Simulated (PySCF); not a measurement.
Bk(73+): ionisation energy

Bk(73+) [Ar] 3d6 [3d3/2^4 3d5/2^2, M_J = 4] → Bk(74+) [Ar] 3d5 [3d3/2^4 3d5/2^1, M_J = 5/2], as a difference of total energies. Calculation: PySCF 2.14, in an uncontracted even-tempered set (15 s from 28 bohr⁻², ratio 2.8; 13 p from 36 bohr⁻², ratio 2.8; 8 d from 36 bohr⁻², ratio 2.8; 3 f from 120 bohr⁻², ratio 3); the two-component X2C-1e Hamiltonian. Correlated levels: [Ne] frozen; the 72 highest virtual spinors dropped. "Screened" scales the spin-orbit matrix elements by Boettger's factors to mimic the two-electron term; Breit and QED terms are absent.

| method | ionisation energy (eV) |
| --- | --- |
| GHF (spin-free) | 9321.6 |
| GMP2 (spin-free) | 9322.6 |
| GHF (screened spin-orbit) | 9243.7 |
| GMP2 (screened spin-orbit) | 9243.5 |

Breit and QED terms and the two-electron picture change are absent.

The spin-free rows relax to the high-spin LS determinant and lack the spin-orbit shift.

The labels give the starting determinants; with spin-orbit coupling the two ends relaxed to ⟨J²⟩ = 20.00, ⟨L²⟩ = 14.05, ⟨S²⟩ = 2.76 and ⟨J²⟩ = 8.75, ⟨L²⟩ = 7.39, ⟨S²⟩ = 2.67.

For comparison: 9240 ± 90 eV (theoretical estimate listed by NIST; NIST Atomic Spectra Database, ionization energies).
